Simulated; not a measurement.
Reactions of `C#[C][AlH][F]`.

Calculated with an electronic-structure code (gas phase, PBE0-D4/def2-TZVP geometries, no zero-point term in ΔE). CCSD(T)/CBS adds triple-zeta CCSD(T) − MP2 to the extrapolated MP2 energy (def2 sets, frozen cores). This one scheme is used for every species. For Se outer-core shells are correlated without core-valence functions, which leaves a few kJ/mol of doubt a bond. Scalar relativity is left out up to krypton. Each species was taken in one conformer, which may not be the lowest.

(1) Order these by ΔE at CCSD(T)/CBS, lowest first. (Estimate.)
A. `C#[C][AlH][F]` + `[SiH3]Cl` → `[F][AlH][SiH2]Cl` + acetylene
B. `C#[C][AlH][F]` → `F[C]1=[CH][AlH]1`
C. `C#[C][AlH][F]` + `C=C(C)F` → `C#[C][Al]([CH3])[F]` + `C=CF`
D. `C#[C][AlH][F]` + NH₃ → `C#[C][AlH][NH2]` + H–F
E. `C#[C][AlH][F]` + ethane → `C#[C][AlH][CH2]C` + H–F
F. `C#[C][AlH][F]` + H₂ → `C#[C][AlH2]` + H–F
G. `C#[C][AlH][F]` + `C[SeH]` → `C[Se][AlH][F]` + acetylene

Largest T1 diagnostic: 0.015, for `F[C]1=[CH][AlH]1`.

Results:

(1) G (-55.4 kJ/mol), C (-24.6 kJ/mol), A (+65.2 kJ/mol), D (+88.0 kJ/mol), F (+170.8 kJ/mol), E (+200.5 kJ/mol), B (+298.2 kJ/mol).

Wall-clock times of runs on species here (2 to 12 atoms): PBE0-D4/def2-TZVP relaxation (17 runs), 0.15 to 50 s each; PBE0-D4/def2-TZVP vibrational analysis (16 runs), 0.15 s to 2.6 min each. They ran on 2 to 4 threads of various AMD EPYC, Arm Neoverse and Intel Xeon processors (where recorded). Some hosts were shared, and the program was a development build.
